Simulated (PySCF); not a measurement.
PBE0-D3(BJ)/def2-SVP geometry optimisation, IEF-PCM water with PySCF 2.14 and geomeTRIC: [Co(CN)5]3-, charge -3, multiplicity 4. Start (model start, shaken):

```
11

Co    0.0000    0.0045   -0.0041
C    -0.0134   -0.0068    2.0701
N     0.0009    0.0201    3.2426
C    -0.0093    0.0073   -2.0796
N     0.0016   -0.0140   -3.2504
C     2.0954   -0.0202   -0.0069
N     3.2215   -0.0193   -0.0276
C    -1.0460    1.7867    0.0041
N    -1.6226    2.8118   -0.0377
C    -1.0506   -1.8064    0.0017
N    -1.6480   -2.8218   -0.0147
```

```csv
step,E − E(start) / kcal mol⁻¹,largest force / Eh bohr⁻¹
0,0.00,0.11653
1,-4.51,0.00798
2,-4.83,0.00298
3,-4.97,0.00420
4,-5.01,0.00165
5,-5.01,0.00029
```

The optimisation met its thresholds. End point:

```
11

Co   -0.0162   -0.0095   -0.0047
C    -0.0136   -0.0074    2.1994
N     0.0002    0.0116    3.3710
C    -0.0140   -0.0075   -2.2092
N    -0.0043   -0.0185   -3.3810
C     2.0688   -0.0135   -0.0063
N     3.2384   -0.0113   -0.0117
C    -1.0382    1.8139   -0.0067
N    -1.5985    2.8405   -0.0240
C    -1.0573   -1.8198   -0.0099
N    -1.6358   -2.8364   -0.0195
```

Metal–donor distances, start → end: C2 2.074 → 2.204 Å, C4 2.076 → 2.205 Å, C6 2.096 → 2.085 Å, C8 2.066 → 2.090 Å, C10 2.094 → 2.088 Å.

No frequencies were computed, so the end point may be a saddle point.

The job took 4.7 min on one thread of Arm Neoverse V1 (shared host), with 171 basis functions and a peak of 1.4 GiB, launched as `OMP_NUM_THREADS=1 python lf_run.py task.json out`.
